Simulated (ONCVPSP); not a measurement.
**Cutoff test, Sc, ONCV**

Sc, optimised norm-conserving Vanderbilt (ONCV), made with ONCVPSP 4.0.1 (PBE, scalar-relativistic). Core [Ne], reference 3s2 3p6 (charge +3). Waves: 3s: rc 1.50 bohr, ncon 4, nbas 8, qcut 10.2 1/bohr, 2 projectors, debl 2.2 Ha; 3p: rc 1.10 bohr, ncon 5, nbas 10, qcut 6.4 1/bohr, 2 projectors, debl 3.15 Ha; d scattering state at 0.37 Ha: rc 1.50 bohr, ncon 4, nbas 7, qcut 7 1/bohr, 2 projectors, debl 1.8 Ha. Local part: polynomial inside 0.90 bohr (lpopt 5, dvloc0 0 Ha). Core correction: Teter function, fcfact 5.5, rcfact 1.4.

In the s channel the program set the typed energies aside and used -3.176, 0.250 Ha. In the d channel the program set the typed energies aside and used -1.187, 0.613 Ha.

Question: For each optimised wave give the share of its norm inside rc, the residual kinetic energy above qcut (Ha) and the cutoffs (Ha) for errors of 10, 1, 0.1 and 0.01 mHa per electron.

Answer:

| wave | norm inside rc | residual KE | 10 mHa | 1 mHa | 0.1 mHa | 0.01 mHa |
| --- | --- | --- | --- | --- | --- | --- |
| 3s | 0.875 | 1.6e-08 | 21.6 | 28.8 | 34.9 | 40.0 |
| s projector 2 | 0.027 | 7.2e-09 | 14.9 | 24.4 | 32.0 | 38.3 |
| 3p | 0.524 | 1.8e-03 | 12.5 | 36.4 | 236.8 | 279.6 |
| p projector 2 | 0.030 | 2.5e-04 | 10.7 | 14.9 | 51.9 | 307.4 |
| d projector 1 | 0.654 | 7.7e-03 | 23.8 | 65.1 | 79.5 | 109.1 |
| d projector 2 | 0.056 | 6.2e-03 | 23.0 | 32.0 | 78.9 | 95.1 |

The occupied waves need 36 Ha and 237 Ha for 1 and 0.1 mHa. 1 of 4 tests not solved or not reliable.

Timing: the ONCVPSP run behind this took 3.8 s of wall time on one thread (processor not recorded).
